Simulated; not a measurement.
Correlation energies from several functionals, in hartree. Species: Ba15+ [Kr] 4d5; Ac3+ [Rn]; Bk4+ [Rn] 5f7; N [He] 2s2 2p3. Method: non-relativistic Kohn-Sham, PBE, spin-polarised, spherical densities, point nucleus; computed with a radial shooting solver on a logarithmic mesh with Libxc functionals. Every spin shell is full or empty, so the densities are truly spherical. Functionals are evaluated on that one density, not self-consistently.

| functional | Ba15+ | Ac3+ | Bk4+ | N |
|---|---|---|---|---|
| PW92 | -4.3858 | -9.1867 | -10.085 | -0.42616 |
| PZ | -4.3798 | -9.1979 | -10.089 | -0.42060 |
| Wigner | -2.1623 | -4.6735 | -4.9893 | -0.26713 |
| PBEsol | -2.6325 | -6.0658 | -6.6990 | -0.21466 |
| LYP | -2.1911 | -4.7394 | -5.1600 | -0.19242 |
| PW91 | -2.5383 | -5.8217 | -6.4383 | -0.19689 |
| OP (B88) | -2.1462 | -4.6595 | -5.0867 | -0.19313 |
| SCAN | -2.2958 | -5.4476 | -6.0564 | -0.18043 |
| r2SCAN | -2.3122 | -5.4690 | -6.0659 | -0.18149 |
| B95 | -2.9744 | -6.7839 | -7.5386 | -0.19051 |

Cost: 4 timed runs behind this needed 0.15 to 0.49 s of wall time each, on one thread (processor not recorded).
